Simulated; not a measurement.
The numbers below are computed, except where a source is named.
Valence configurations of the polonium ion Po+. Code: a radial shooting solver on a logarithmic mesh with Libxc functionals. Model: Dirac Kohn-Sham, BLYP, spin-unpolarised, spherical densities, point nucleus; open shells fill j = l - 1/2 first. Energies are relative to [Hg] 6p3; eigenvalues in eV.

[
 {"valence": "[Hg] 6p3", "E (eV)": "0.000", "e(4f5/2)": "-183.27", "e(4f7/2)": "-177.29", "e(5d3/2)": "-42.638", "e(5d5/2)": "-39.193", "e(6p1/2)": "-14.467"},
 {"valence": "[Xe] 4f14 5d10 6s1.5 6p3.5", "E (eV)": "6.295", "e(4f5/2)": "-184.29", "e(4f7/2)": "-178.31", "e(5d3/2)": "-43.580", "e(5d5/2)": "-40.124", "e(6p1/2)": "-14.958"},
 {"valence": "[Xe] 4f14 5d10 6s1 6p4", "E (eV)": "12.693", "e(4f5/2)": "-185.29", "e(4f7/2)": "-179.31", "e(5d3/2)": "-44.500", "e(5d5/2)": "-41.032", "e(6p1/2)": "-15.434"},
 {"valence": "[Xe] 4f14 5d10 6p5", "E (eV)": "25.784", "e(4f5/2)": "-187.24", "e(4f7/2)": "-181.26", "e(5d3/2)": "-46.279", "e(5d5/2)": "-42.789", "e(6p1/2)": "-16.345"},
 {"valence": "[Xe] 4f14 5d9 6s2 6p4", "E (eV)": "29.255", "e(4f5/2)": "-189.99", "e(4f7/2)": "-184.01", "e(5d3/2)": "-47.667", "e(5d5/2)": "-44.081", "e(6p1/2)": "-16.160"},
 {"valence": "[Xe] 4f14 5d8 6s2 6p5", "E (eV)": "62.084", "e(4f5/2)": "-196.75", "e(4f7/2)": "-190.76", "e(5d3/2)": "-52.614", "e(5d5/2)": "-48.887", "e(6p1/2)": "-17.790"},
 {"valence": "[Xe] 4f14 5d8 6s1.5 6p5.5", "E (eV)": "69.379", "e(4f5/2)": "-197.69", "e(4f7/2)": "-191.71", "e(5d3/2)": "-53.462", "e(5d5/2)": "-49.725", "e(6p1/2)": "-18.223"},
 {"valence": "[Xe] 4f13.5 5d10 6s1.5 6p4", "E (eV)": "91.826", "e(4f5/2)": "-194.87", "e(4f7/2)": "-188.81", "e(5d3/2)": "-47.148", "e(5d5/2)": "-43.522", "e(6p1/2)": "-15.873"},
 {"valence": "[Xe] 4f13.5 5d10 6s1 6p4.5", "E (eV)": "98.525", "e(4f5/2)": "-195.85", "e(4f7/2)": "-189.80", "e(5d3/2)": "-48.049", "e(5d5/2)": "-44.412", "e(6p1/2)": "-16.336"},
 {"valence": "[Xe] 4f13 5d8 6s2 6p6", "E (eV)": "248.60", "e(4f5/2)": "-218.43", "e(4f7/2)": "-212.27", "e(5d3/2)": "-59.932", "e(5d5/2)": "-55.865", "e(6p1/2)": "-19.573"}
]

NIST lists [Hg] 6p3 as the ground configuration; this level of theory agrees among the configurations tried. The energies are those of spherical spin-averaged densities, not of single terms.

Cost: 10 timed runs behind this took 0.19 to 0.31 s of wall time each (median 0.21 s), on one thread (processor not recorded).
